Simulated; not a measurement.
Reactions of CH₅FOSn, SMILES `[CH3][SnH]([OH])[F]`.

Gas-phase electronic energies from the program, PBE0-D4/def2-TZVP geometries. CBS: MP2 limit from def2 TZ/QZ plus the TZ coupled-cluster correction, frozen cores. This one scheme is used for every species. Elements past krypton have def2 core potentials. For Br, Sn outer-core shells are correlated without core-valence functions, which leaves a few kJ/mol of doubt a bond. Scalar relativity is left out up to krypton. One conformer a species, not always the lowest. Close contacts that the SMILES don't draw, and that count in the energies: O···B 1.75 Å in `BC(C)=O`.

Q: Order these by ΔE at CCSD(T)/CBS, lowest first. (An estimate is asked.)
A. `[CH3][SnH]([OH])[F]` + `OB([SiH3])C(F)Cl` → `[CH3][Sn]([OH])([F])[Cl]` + `OB([SiH3])CF`
B. `[CH3][SnH]([OH])[F]` + `[NH2][AlH2]` → `[NH2][SnH]([OH])[F]` + `[CH3][AlH2]`
C. `[CH3][SnH]([OH])[F]` + `CB[SiH2]SC` → `C[S][SnH]([CH3])[F]` + `CB[SiH2]O`
D. `[CH3][SnH]([OH])[F]` + `C=C` → `C=[CH][SnH]([CH3])[F]` + H₂O
E. `[CH3][SnH]([OH])[F]` + `BC(C)=O` → `[BH2][SnH]([OH])[F]` + `CC(C)=O`
F. `[CH3][SnH]([OH])[F]` + `Cl[SiH2]Br` → `[CH3][SnH]([OH])[Br]` + `F[SiH2]Cl`

A: A (-1.67 eV), F (-0.99 eV), C (-0.56 eV), E (+0.21 eV), D (+0.42 eV), B (+0.94 eV).

Largest T1 diagnostic: 0.017, for `BC(C)=O`.

Wall-clock times of runs on species here: PBE0-D4/def2-TZVP vibrational analysis (17 runs), 0.8 s to 4.3 min each. They ran on 2 to 4 threads of various AMD EPYC, Arm Neoverse and Intel Xeon processors (where recorded), plus one NVIDIA H100 GPU for one of the runs. Some shared hosts and GPUs; development build.
